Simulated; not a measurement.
Input:

Input:
```yaml
crystal:
  periodic: [false, false, false]
  atoms:
    - {symbol: Te, position_ang: [-0.01364257, 0.01570217, -1.36551830]}
    - {symbol: Te, position_ang: [-0.02506281, 0.00587325, 1.36543410]}
    - {symbol: H, position_ang: [1.58370894, 0.46887769, -1.51907689]}
    - {symbol: H, position_ang: [0.42897095, -1.59079914, 1.52345558]}
basis:
  gaussian:
    orbitals: def2-TZVPD
hamiltonian:
  xc: {name: B3LYP}
total_charge: -1
magnetization: {spin_polarized: true, initial_magnetization: 1}
```

Task: What final total energy does it print?

Result: -537.47415 Eh (B3LYP/def2-TZVPD). The basis has 136 functions.

This state (charge -1, doublet) is run at the relaxed geometry of the species with charge 0 and multiplicity 1.
